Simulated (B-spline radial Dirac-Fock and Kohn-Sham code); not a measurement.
U⁴⁰⁺: scattering cross sections and density moments

System: U⁴⁰⁺, [Kr] 4d10 4f6.

These are calculated numbers from a radial B-spline solver; the model is configuration-average Dirac-Fock orbitals.

| Quantity | Value |
| --- | --- |
| Sum of ⟨r⟩ | 10.77 bohr |
| Sum of ⟨r²⟩ | 3.314 bohr² |
| Sum of ⟨1/r⟩ | 727.62 per bohr |
| Langevin diamagnetic susceptibility | -2.62 × 10⁻⁶ cm³/mol |
| Lamb shielding (α²/3)Σ⟨1/r⟩ | 12920 ppm |

Coherent scattering is the Thomson cross section weighted by f₀², without anomalous dispersion; incoherent scattering is Klein-Nishina weighted by S. The Lamb formula is the non-relativistic shielding expression. Electron correlation is left out. A dash stands where the photon energy is too low for the approximation behind that column; near and below the binding energies the other columns are rough too.

```
hν (keV)  coherent (b)  incoherent (b)  incoherent per electron (b)
       2          1777               –                            –
       5          1670               –                            –
 17.4793         913.8           6.590                        0.127
      20         797.2           7.665                        0.147
      30         500.3           11.20                        0.215
      50         256.4           15.44                        0.297
     500         5.051           14.31                        0.275
    1000         1.342           10.76                        0.207
```

Incoherent scattering overtakes coherent scattering between 50 and 500 keV.
